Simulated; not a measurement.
Results of a calculation; reference values are marked as such.
Problem. These are the eigenvalues of the occupied orbitals of an atom or ion with whole-number occupations (hartree). Level of theory: non-relativistic Kohn-Sham, exchange-only LDA, spin-polarised, spherical densities, point nucleus (a radial shooting solver on a logarithmic mesh with Libxc functionals).

| orbital | eigenvalue |
|---|---|
| 1s up | -5448.896 |
| 1s down | -5448.896 |
| 2s down | -981.8736 |
| 2s up | -981.8735 |
| 2p down | -956.0154 |
| 2p up | -956.0153 |
| 3s up | -263.4760 |
| 3s down | -263.4760 |
| 3p up | -250.2457 |
| 3p down | -250.2457 |
| 3d down | -225.4285 |
| 3d up | -225.4285 |
| 4s up | -73.64596 |
| 4s down | -73.64592 |
| 4p up | -67.13192 |
| 4p down | -67.13188 |
| 4d up | -54.85852 |
| 4d down | -54.85851 |
| 4f up | -37.55045 |
| 4f down | -37.55044 |
| 5s up | -17.57801 |
| 5s down | -17.57795 |
| 5p up | -14.73970 |
| 5p down | -14.73962 |
| 5d up | -9.57895 |
| 5d down | -9.57886 |
| 5f up | -3.00018 |
| 5f down | -3.00015 |
| 6s down | -2.58888 |
| 6s up | -2.58839 |
| 6p up | -1.66832 |
| 6p down | -1.66817 |
| 6d up | -0.28063 |
| 6d down | -0.27287 |
| 7s up | -0.13045 |

Which element is it, and in what charge state? The configuration may be excited. Open shells, if any, are filled with parallel spins first.

Solution. Z = 111, roentgenium, charge 0: Rg in [Rn] 5f14 6d10 7s1. The list shows which subshells hold electrons but not how many an open one holds; the 1s level, -5448.9 hartree, gives Z - s = 104.4 by -(Z - s)^2/2, which with screening narrows Z to a few neighbours, and the depths of the outer levels then fix element, charge and occupations together.

Timing: the calculation behind this took 0.52 s of wall time on one thread (processor not recorded).
